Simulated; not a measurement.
Coupled-cluster diagnostics for trans-NiMe2(CO)2 (C₄H₆NiO₂).

Geometry of the singlet (PBE0-D4/def2-SVP):

```csv
atom,x (Å),y (Å),z (Å)
Ni1,-0.004,-0.002,0.004
C2,-1.623,-0.965,0.620
H3,-2.536,-0.653,0.090
H4,-1.752,-0.724,1.689
H5,-1.544,-2.058,0.527
C6,-0.983,1.422,-0.377
O7,-1.603,2.339,-0.633
C8,1.620,0.965,-0.602
H9,1.739,0.764,-1.681
H10,2.536,0.628,-0.093
H11,1.549,2.055,-0.467
C12,0.982,-1.428,0.353
O13,1.619,-2.343,0.569
```

Correlated methods freeze 11 core orbitals; core or outer-core shells of Ni are correlated, in sets that lack core-valence functions. The name describes the singlet; other states may take another shape.

Geometry of the charge 0 triplet (PBE0-D4/def2-SVP):

Cartesian coordinates in Å:
```
Ni -0.304 0.541 -0.431
C 0.995 -0.824 -1.086
H 1.165 -0.661 -2.164
H 0.594 -1.838 -0.934
H 1.952 -0.735 -0.552
C -1.787 -0.437 -0.975
O -2.549 -1.268 -1.113
C -0.696 0.295 1.509
H -1.420 1.067 1.823
H 0.223 0.400 2.104
H -1.128 -0.700 1.691
C 1.011 1.815 -0.125
O 1.943 2.346 0.253
```

Problem. Estimate the CCSD(T) correlation energy, the shares of MP2 and (T), T1 and the reference's ⟨S²⟩ for: charge 0, singlet, own geometry in def2-SVP; charge 0, triplet, own geometry in def2-SVP; charge 1, doublet, vertical in def2-SVP; and the rough time on 4 threads of Arm Neoverse N1 on a shared host.

Solution. 
| state | basis | correlation (eV) | MP2 share (%) | (T) share (%) | T1 | ⟨S²⟩ (pure) | wall time | remarks |
| --- | --- | --- | --- | --- | --- | --- | --- | --- |
| charge 0, singlet, own geometry | def2-SVP | -40.095 | 94.7 | 4.4 | 0.043 | 0.00 (0.00) | 1.7 min | restricted SCF unstable |
| charge 0, triplet, own geometry | def2-SVP | -38.013 | 92.0 | 4.2 | 0.052 | 2.07 (2.00) | 8.4 min | large T1 |
| charge 1, doublet, vertical | def2-SVP | -38.844 | 95.4 | 4.3 | 0.041 | 1.28 (0.75) | 8.8 min | spin-contaminated |
Customary marks for T1 are 0.02 (closed shells), 0.045 (open shells) and about 0.05 (3d metals). T1 exceeds 0.02 in 3 of 3 rows and 0.045 in 1; the higher it lies, the less the single-reference result can be trusted.
